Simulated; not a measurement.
Two members of one family (Ln(SMe)3), computed with an electronic-structure code in the gas phase; def2 core potentials for Ho, Tb, no spin–orbit coupling. The two geometries come from different levels. HOMO and LUMO are taken over both spins. With an open 4f shell the SCF may have ended above the lowest state. The structures are stationary points that may keep the symmetry of their start.

First: Tb(SMe)3 (septet, charge 0, r2SCAN-D4/def2-SVP geometry).

```xyz
16

Tb   -0.688   -0.831    0.113
S    -1.968    0.253    2.027
C    -1.292    1.734    1.181
H    -0.589    1.526    0.326
H    -0.691    2.340    1.874
H    -2.102    2.350    0.765
S    -2.032   -1.266   -1.984
C    -0.437   -1.709   -2.781
H     0.439   -1.664   -2.092
H    -0.217   -1.017   -3.607
H    -0.483   -2.735   -3.172
S     1.817   -0.352   -0.131
C     2.020    0.248    1.598
H     1.089    0.178    2.191
H     2.342    1.299    1.588
H     2.791   -0.352    2.104
```

```tsv
level	HOMO (eV)	LUMO (eV)	gap (eV)
PBE-D4/def2-SVP	-5.11	-4.33	0.78
PBE-D4/def2-TZVP	-5.23	-4.45	0.78
PBE0-D4/def2-SVP	-6.52	-2.18	4.34
```

Metal–donor distances: 3 × S 2.53 to 2.56 Å, 2 × C 2.84 to 3.03 Å.

Second: Ho(SMe)3 (quintet, charge 0, PBE-D4/def2-SVP geometry).

```xyz
16

Ho   -0.888   -0.429   -0.804
S    -0.813   -2.604    0.529
C     0.007   -1.463    1.716
H     0.237   -0.431    1.310
H     1.000   -1.853    2.015
H    -0.613   -1.320    2.622
S    -3.072    0.849   -0.985
C    -2.026    2.295   -0.537
H    -0.940    2.047   -0.365
H    -2.392    2.757    0.401
H    -2.037    3.054   -1.344
S     1.331    0.800   -1.175
C     2.378   -0.691   -0.890
H     1.781   -1.615   -0.709
H     3.029   -0.529   -0.009
H     3.019   -0.867   -1.776
```

Q: Estimate the same table for the second.

A: 
```json
{"level": "PBE-D4/def2-SVP", "HOMO (eV)": "-5.41", "LUMO (eV)": "-4.67", "gap (eV)": "0.74"}
{"level": "PBE-D4/def2-TZVP", "HOMO (eV)": "-5.52", "LUMO (eV)": "-4.77", "gap (eV)": "0.75"}
{"level": "PBE0-D4/def2-SVP", "HOMO (eV)": "-6.56", "LUMO (eV)": "-2.15", "gap (eV)": "4.42"}
```

Metal–donor distances: 3 × S 2.54 to 2.56 Å, 2 × C 2.87 to 2.96 Å.

Wall time of the runs with 16 atoms in the input: PBE-D4/def2-SVP single point (2 runs), 18 to 70 s each; PBE-D4/def2-TZVP single point (3 runs), 28 s to 2.2 min each; PBE0-D4/def2-SVP single point (2 runs), 42 s to 2.9 min each; PBE0-D4/def2-TZVP single point, 5 min; PBE-D4/def2-SVP relaxation, 17 min; r2SCAN-D4/def2-SVP relaxation, 18 min. They ran on 4 threads of Intel Xeon 6975P-C or Intel Xeon at 2.5 GHz. Launch command: `dft run in.yaml --threads 4 --pin off --events-out ev --progress --plain --max-ram 6963MiB`. The times give a sense of scale, and aren't a controlled comparison. The hosts were shared, so the times are rough. The program was a development build.
